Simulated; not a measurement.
Reactions of CH10B2Si2, SMILES `B[SiH2]B(C)[SiH3]`.

Isolated molecules relaxed with PBE0-D4/def2-TZVP; ΔE leaves out vibrations. CCSD(T)/CBS adds triple-zeta CCSD(T) − MP2 to the extrapolated MP2 energy (def2 sets, frozen cores). This one scheme is used for every species. Functionals use def2-TZVPP. For Br outer-core shells are correlated without core-valence functions, which leaves a few kJ/mol of doubt a bond. Scalar relativity is left out up to krypton. Each species was taken in one conformer, which may not be the lowest. Close contacts that the SMILES don't draw, and that count in the energies: Cl···B 2.32 Å in `CB([SiH3])CCl`.

| reaction | CCSD/CBS(def2) (eV) | ωB97X-V (eV) | ωB97M-V (eV) |
| --- | --- | --- | --- |
| `B[SiH2]B(C)[SiH3]` + `N=C[SiH3]` → `CB([SiH3])[SiH3]` + `B[SiH2]C=N` | 0.06 | 0.04 | 0.06 |
| `B[SiH2]B(C)[SiH3]` + `CBr` → `B[SiH2]CBr` + `CB[SiH3]` | 0.01 | 0.04 | 0.02 |
| `B[SiH2]B(C)[SiH3]` + `CCCl` → `B[SiH2]C` + `CB([SiH3])CCl` | -0.46 | -0.46 | -0.53 |
| `B[SiH2]B(C)[SiH3]` + `BO` → `BO[SiH2]B` + `CB[SiH3]` | -0.91 | -0.87 | -0.87 |
| `B[SiH2]B(C)[SiH3]` + `CS[SiH2]O` → `CB([SiH3])[SiH3]` + `BO[SiH2]SC` | -1.55 | -1.55 | -1.58 |
| `B[SiH2]B(C)[SiH3]` + `CCCF` → `B[SiH2]CF` + `CCB(C)[SiH3]` | -0.05 | -0.05 | -0.08 |
| `B[SiH2]B(C)[SiH3]` + `CCCO` → `BOCCC` + `CB([SiH3])[SiH3]` | -1.72 | -1.74 | -1.77 |
| `B[SiH2]B(C)[SiH3]` + `C=N` → `B[SiH2]N=C` + `CB[SiH3]` | -0.40 | -0.39 | -0.40 |

Give the CCSD(T)/CBS values in the same order. (An estimate is asked.)

Computed: 0.07, 0.05, -0.47, -0.84, -1.53, -0.03, -1.71, -0.35 eV.

Largest T1 diagnostic: 0.015, for `B[SiH2]B(C)[SiH3]`.

Wall times of runs on species here (5 to 16 atoms): PBE0-D4/def2-TZVPP single point (21 runs), 0.65 to 7 s each on 2 to 4 threads, plus one NVIDIA H100 GPU for one of the runs; PBE0-D4/def2-TZVP vibrational analysis (15 runs), 11 s to 3 min each on 2 to 4 threads, plus one NVIDIA H100 GPU for one of the runs. They ran on various AMD EPYC, Arm Neoverse and Intel Xeon processors (where recorded). Some hosts and some GPUs were shared, so the times are rough. The program was a development build.
